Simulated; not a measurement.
Values are calculated unless marked as measured or tabulated.
Bk42+, configuration [Kr] 4d10 4f9. Level of theory: scalar-relativistic Kohn-Sham, exchange-only LDA, spin-polarised, spherical densities, point nucleus; open shells are filled with parallel spins first (spin-orbit coupling, left out, can overturn this in heavy ions) (a radial shooting solver on a logarithmic mesh with Libxc functionals).

Normalised radial functions P(r) = r R(r), r in bohr:

r           4p up    4d up  4f down
0.001936   0.0403   0.0005   0.0000
0.002775   0.0704   0.0012   0.0000
0.004009   0.1230   0.0031   0.0000
0.005747   0.2080   0.0079   0.0001
0.008237   0.3401   0.0199   0.0003
0.01181    0.5268   0.0489   0.0011
0.01692    0.7474   0.1150   0.0038
0.02426    0.9135   0.2542   0.0131
0.03477    0.8372   0.5109   0.0423
0.04983    0.2986   0.8889   0.1254
0.07142   -0.6532   1.2314   0.3308
0.1024    -1.2987   1.1193   0.7454
0.1467    -0.5879   0.1313   1.3630
0.212      1.2737  -1.3937   1.9037
0.3039     2.1313  -2.0365   1.8436
0.4356     1.2564  -1.2999   1.1209
0.6243     0.2824  -0.3557   0.3550
0.8948     0.0185  -0.0318   0.0432

4p up: eigenvalue -2785.8 eV, 2 radial nodes at r = 0.0564, 0.166 bohr, <r> = 0.307 bohr, 90 % of the charge inside 0.440 bohr. 4d up: eigenvalue -2390.5 eV, 1 radial node at r = 0.152 bohr, <r> = 0.311 bohr, 90 % of the charge inside 0.456 bohr. 4f down: eigenvalue -1991.8 eV, 0 radial nodes, <r> = 0.293 bohr, 90 % of the charge inside 0.441 bohr.

Timing: the run behind this needed 0.21 s (wall time) on one thread (processor not recorded).
